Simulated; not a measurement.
Reactions of CH8S2Si2 (`CSS[SiH2][SiH3]`).

Computed with an electronic-structure code on PBE0-D4/def2-TZVP structures; ΔE is electronic, products minus reactants. CCSD(T)/CBS is the MP2 limit (def2-TZVPP, def2-QZVPP) plus CCSD(T) − MP2 in def2-TZVPP, frozen cores. This one scheme is used for every species. Functionals use def2-TZVPP. B3LYP here is the variant with VWN-RPA as its local correlation; programs differ in this. Open shells (•) are unrestricted, without spin–orbit coupling. For Ge outer-core shells are correlated without core-valence functions, which leaves a few kJ/mol of doubt a bond. Scalar relativity is left out up to krypton. One conformer a species, not always the lowest.

| reaction | PBE0-D4 (eV) | CCSD/CBS(def2) (eV) | B3LYP-D4 (eV) |
| --- | --- | --- | --- |
| `CSS[SiH2][SiH3]` + `C[SiH2][SiH](O)O` → `O[SiH](O)[SiH2][SiH3]` + `C[SiH2]SSC` | -0.21 | -0.19 | -0.19 |
| `CSS[SiH2][SiH3]` + `[OH][GeH]` → `[SiH3][O][GeH]` + `CSS[SiH3]` | -0.72 | -0.95 | -0.90 |
| `CSS[SiH2][SiH3]` + `OCS` → `OC([SiH3])S` + `CSS[SiH3]` | 0.33 | 0.24 | 0.26 |
| `CSS[SiH2][SiH3]` → `CS[S]`• + `[SiH2][SiH3]`• | 2.86 | 2.96 | 2.78 |
| `CSS[SiH2][SiH3]` + H₂ → disilane + `CSS` | 0.43 | 0.36 | 0.41 |
| `CSS[SiH2][SiH3]` + `NC(O)O` → `NC(O)O[SiH3]` + `CSS[SiH3]` | -0.63 | -0.84 | -0.80 |
| `CSS[SiH2][SiH3]` + `C=C(C)OC` → `C=C([SiH3])OC` + `C[SiH2]SSC` | -0.07 | -0.18 | -0.16 |

Question: Give the CCSD(T)/CBS values in the same order. (Estimate.)

Answer: the program gave: -0.20, -0.90, 0.23, 3.04, 0.44, -0.81, -0.18 eV.

Largest T1 diagnostic: 0.022, for `CS[S]`•.

Wall-clock times of runs on species here (2 to 13 atoms): CCSD(T)/def2-QZVPP single point (2 runs), 0.15 to 2 s each on 2 threads, plus one NVIDIA H100 GPU for one of the runs; PBE0-D4/def2-TZVP vibrational analysis (13 runs), 0.15 s to 3.2 min each on 2 to 4 threads, plus one NVIDIA H100 GPU for one of the runs. They ran on various AMD EPYC, Arm Neoverse and Intel Xeon processors (where recorded). Some hosts and some GPUs were shared with other jobs. The program was a development build.
